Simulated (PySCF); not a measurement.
The aim was a calculation of Br$_{2}$, triplet, at a GFN2-xTB geometry (a higher spin typed on purpose: for a closed-shell molecule this is an excited state) with M062X/pcseg-1 in PySCF.

The PySCF input:
```python
from pyscf import gto, scf, dft

mol = gto.M(
    atom='''
Br   -0.00000000   -0.00000000   -1.42665696
Br    0.00000000    0.00000000    1.42665696
''',
    basis='pcseg-1',
    spin=2,
    verbose=4,
    unit='Bohr',
)

mf = dft.UKS(mol)
mf.xc = 'm062x'
mf.kernel()
```

The log (banner, timings and long lists left out):

```
PySCF version 2.14.0

[INPUT] verbose = 4
[INPUT] num. atoms = 2
[INPUT] num. electrons = 70
[INPUT] charge = 0
[INPUT] spin (= nelec alpha-beta = 2S) = 2
[INPUT] symmetry False subgroup None
[INPUT] Mole.unit = Bohr
[INPUT] Symbol           X                Y                Z      unit          X                Y                Z       unit  Magmom
[INPUT]  1 Br     0.000000000000   0.000000000000  -0.754954351032 AA    0.000000000000   0.000000000000  -1.426656960000 Bohr   0.0
[INPUT]  2 Br     0.000000000000   0.000000000000   0.754954351032 AA    0.000000000000   0.000000000000   1.426656960000 Bohr   0.0

nuclear repulsion = 429.325350923883
number of shells = 6
number of NR pGTOs = 164
number of NR cGTOs = 54
basis = pcseg-1
ecp = {}

******** <class 'pyscf.dft.uks.UKS'> ********
method = UKS
initial guess = minao
damping factor = 0
level_shift factor = 0
DIIS = <class 'pyscf.scf.diis.CDIIS'>
diis_start_cycle = 1
diis_space = 8
diis_damp = 0
SCF conv_tol = 1e-09
SCF conv_tol_grad = None
SCF max_cycles = 50
direct_scf = True
direct_scf_tol = 1e-13
number electrons alpha = 36  beta = 34
XC library pyscf.dft.libxc version 7.1.2
    S. Lehtola, C. Steigemann, M. J. T. Oliveira, and M. A. L. Marques,  SoftwareX 7, 1–5 (2018)
XC functionals = m062x
    Y. Zhao and D. G. Truhlar,  Theor. Chem. Acc. 120, 215 (2008)
    Y. Zhao and D. G. Truhlar,  Theor. Chem. Acc. 120, 215 (2008)
radial grids:
    Treutler-Ahlrichs [JCP 102, 346 (1995); DOI:10.1063/1.469408] (M4) radial grids

becke partition: Becke, JCP 88, 2547 (1988); DOI:10.1063/1.454033
pruning grids: <function nwchem_prune>
grids dens level: 3
symmetrized grids: False
atomic radii adjust function: <function treutler_atomic_radii_adjust>
small_rho_cutoff = 0
Set gradient conv threshold to 3.16228e-05
tot grids = 40848
init E= -5147.75278245931

cycle= 1 E= -5146.71451495613  delta_E= 1.04  |g|= 0.204  |ddm|= 18.6

cycle= 2 E= -5146.73486260409  delta_E= -0.0203  |g|= 0.114  |ddm|= 3.09

cycle= 3 E= -5146.74182135429  delta_E= -0.00696  |g|= 0.00964  |ddm|= 1.25

cycle= 4 E= -5146.74187245816  delta_E= -5.11e-05  |g|= 0.00197  |ddm|= 0.176

cycle= 5 E= -5146.74187568996  delta_E= -3.23e-06  |g|= 0.000261  |ddm|= 0.0198

cycle= 6 E= -5146.74187577444  delta_E= -8.45e-08  |g|= 4.03e-05  |ddm|= 0.00399

cycle= 7 E= -5146.74187577667  delta_E= -2.22e-09  |g|= 7.74e-06  |ddm|= 0.000227

cycle= 8 E= -5146.74187577704  delta_E= -3.71e-10  |g|= 5.29e-06  |ddm|= 0.000157

Extra cycle  E= -5146.74187577733  delta_E= -2.98e-10  |g|= 5.27e-06  |ddm|= 5.7e-05
converged SCF energy = -5146.74187577733  <S^2> = 2.0030919  2S+1 = 3.0020606
```

**Question.** What went wrong, and how is it mended?

**Answer.** unit='Bohr' was typed over coordinates in ångström. The run ends without an error, but with the wrong result: -5146.74188 Eh against -5147.71976 Eh for the correct input (613.6 kcal/mol). Signs: nuclear repulsion 429.33 Eh in place of 227.19 Eh; <S^2> 2.00 in place of 2.01. Mend: drop the unit.
```diff
     spin=2,
-    unit='Bohr',
 )
```
